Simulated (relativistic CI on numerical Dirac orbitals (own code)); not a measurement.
## Rg56+: sensitivity of the levels to the model

Base calculation: Dirac-Coulomb-Breit CI, KLI orbitals optimised for each configuration, QED by a radiative potential, unscaled Slater integrals.

Configuration list (outside the closed core [Ar] 3d10): 4s2 4p6 4d10 4f9, 4s2 4p6 4d9 4f10, 4s2 4p6 4d8 4f11, 4s2 4p6 4d10 4f8 5s, 4s2 4p5 4d10 4f10, 4s2 4p6 4d10 4f7 5s2, 4s2 4p6 4d10 4f8 5p, 4s2 4p6 4d10 4f8 5d, 4s 4p6 4d10 4f10, 4p6 4d10 4f11, 4s 4p5 4d10 4f11, 4p6 4d10 4f9 5s2. Levels of other configurations are missing.

Variants: (1) QED terms removed. Shifts of the energy above 4s2 4p6 4d10 4f9 4I°_15/2, in cm⁻¹, for the lowest level and the first level of each name with at least 55 % of one term (blank where a level changes its place among those of its configuration and J or its character, or is not in the variant):

| Level | Base | Δ(1) |
| --- | --- | --- |
| 4s2 4p6 4d10 4f9 4I°_15/2 | 0 | 0 |
| 4s2 4p6 4d10 4f9 2P°_1/2 | 571547 | -1028 |
| 4s2 4p6 4d10 4f9 4M°_19/2 | 633580 | -1969 |
| 4s2 4p6 4d10 4f9 4P°_1/2 | 651133 | -1963 |

At this charge energies of transitions that change n are usually good to better than 1 %, and those within a shell (Δn = 0) to a few per cent.

Ionisation energy from the two ground configurations alone: base 3398.51 eV.

LS names give the leading component of a level, which can be under half, so a name can repeat, a term be missing and a line seem to break the LS rules.

Cost: of two timed runs behind this, the shorter took 14 s of wall time and the longer 15 s, on one thread (processor not recorded).
